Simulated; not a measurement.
Stepwise reaction of `[SH][Ga]([Br])[Br]` with methanol, as a gas-phase model of exchange steps in deposition or etching. ΔE in kJ/mol.

Calculated with an electronic-structure code (gas phase, PBE0-D4/def2-TZVP geometries, no zero-point term in ΔE). CCSD(T)/CBS adds triple-zeta CCSD(T) − MP2 to the extrapolated MP2 energy (def2 sets, frozen cores). This one scheme is used for every species. Functionals use def2-TZVPP. B3LYP here is the variant with VWN-RPA as its local correlation; programs differ in this. For Br, Ga outer-core shells are correlated without core-valence functions, which leaves a few kJ/mol of doubt a bond. Scalar relativity is left out up to krypton. Each species was taken in one conformer, which may not be the lowest.

```
step                                                   reaction  PBE-D4  B3LYP-D4  ωB97M-V  CCSD(T)/CBS
   2  `C[O][Ga]([SH])[Br]` + CH₃OH → `C[O][Ga]([SH])[O]C` + HBr    80.2      78.3     80.6         78.6
```

(1) Give the row of step 1, `[SH][Ga]([Br])[Br]` + CH₃OH → `C[O][Ga]([SH])[Br]` + HBr. (An estimate is asked.)

(2) By hand: ΔE of the 2 steps together at CCSD(T)/CBS.

## Answers

(1) Computed: 
```csv
step,reaction,PBE-D4,B3LYP-D4,ωB97M-V,CCSD(T)/CBS
1,`[SH][Ga]([Br])[Br]` + CH₃OH → `C[O][Ga]([SH])[Br]` + HBr,69.7,69.1,70.8,68.2
```

(2) (68.2) + (78.6) = 146.8 kJ/mol, or 73.4 kJ/mol a step.

In ΔE each step is higher than the one before. All are uphill at CCSD(T)/CBS. PBE-D4 differs from CCSD(T)/CBS by 1.5 to 1.6 kJ/mol a step. Only this route is followed, and other bonds may react first. Isolated molecules leave out the surface, adducts and barriers. Largest T1 diagnostic: 0.014.

Wall-clock times of runs on species here (2 to 13 atoms): PBE-D4/def2-TZVPP single point (5 runs), 0.55 to 4.4 s each on 2 to 4 threads, plus one NVIDIA H100 GPU for one of the runs; PBE0-D4/def2-TZVP vibrational analysis (4 runs), 3.5 to 92 s each on 2 to 4 threads, plus one NVIDIA H100 GPU for one of the runs. They ran on AMD EPYC 7R13 or Intel Xeon Platinum 8559C (where recorded). Some hosts and some GPUs were shared, so the times are rough. The program was a development build.
